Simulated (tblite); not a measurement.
Compound: C₄H₁₂N₂Si.
Atom-mapped SMILES: `[CH3:1][CH:2]([CH3:3])/[CH:4]=[N:5]\[NH:6][SiH3:7]` (hydrogens: H8, H9, H10 on C1; H11 on C2; H12, H13, H14 on C3; H15 on C4; H16 on N6; H17, H18, H19 on Si7)

The geometry is computed with GFN2-xTB (gas phase).

Question: Give the optimised bond lengths and angles.

Answer: 
| bond | length (Å) | order |
| --- | --- | --- |
| C1–C2, C2–C3 | 1.530 | single |
| C2–C4 | 1.509 | single |
| C4=N5 | 1.266 | double |
| N5–N6 | 1.344 | single |
| N6–Si7 | 1.734 | single |
| C1–H8 and 5 like bonds | 1.088 | single |
| C2–H11 | 1.098 | single |
| C4–H15 | 1.082 | single |
| N6–H16 | 1.017 | single |
| Si7–H17, Si7–H18, Si7–H19 | 1.463 | single |

Bonds in one row agree within 0.01 Å and their mean is given. Orders are formal, as drawn. A selection of angles:
| angle | degrees |
| --- | --- |
| C2–C1–H8 | 110.4 |
| C2–C1–H10 | 110.6 |
| H8–C1–H9 | 108.4 |
| H9–C1–H10 | 108.5 |
| C1–C2–C3 | 110.6 |
| C1–C2–C4 | 110.1 |
| C1–C2–H11 | 108.3 |
| C3–C2–H11 | 108.7 |
| C4–C2–H11 | 109.6 |
| C2–C4–N5 | 129.3 |
| C2–C4–H15 | 116.4 |
| N5–C4–H15 | 114.2 |
| C4–N5–N6 | 123.1 |
| N5–N6–Si7 | 119.7 |
| N5–N6–H16 | 117.4 |
| Si7–N6–H16 | 122.7 |
| N6–Si7–H17 | 109.3 |
| N6–Si7–H18 | 110.5 |
| N6–Si7–H19 | 102.5 |
| H17–Si7–H18 | 110.4 |
| H17–Si7–H19 | 112.2 |

Torsions: C1–C2–C4–N5 147° (anticlinal); C2–C4–N5–N6 0° (synperiplanar); C4–N5–N6–Si7 -176° (antiperiplanar). The mirror-image conformer, all signs reversed, is as good.

The 3 C–C bonds span 1.509 Å (C2–C4, drawn single) to 1.533 Å (C2–C3, drawn single), a spread of 0.024 Å. Of the pairs four or more bonds apart, H11···H16 is among the closest relative to their van der Waals radii: 2.04 Å, 85 % of the sum of Bondi's values. Si7 (SiH3 silicon) is distorted tetrahedral (angles from 102.5° to 112.2°). N6 (silicon-bound nitrogen) is planar (angles 122.7°, 119.7° and 117.4°, sum 359.8°, 0.03 Å off the plane of its three neighbours).

Point group: C1 (no symmetry element, even within 0.4 Å). GFN2-xTB frequencies show an imaginary mode (23i cm⁻¹), so the point is no minimum at that level. 2 starts were optimised and ended at 0.00 and 0.04 kcal/mol (GFN2-xTB); the lowest of these is shown.

On an Arm Neoverse V1 with one thread (shared host), this took 0.29 s of wall time. These figures are those of the optimisation.
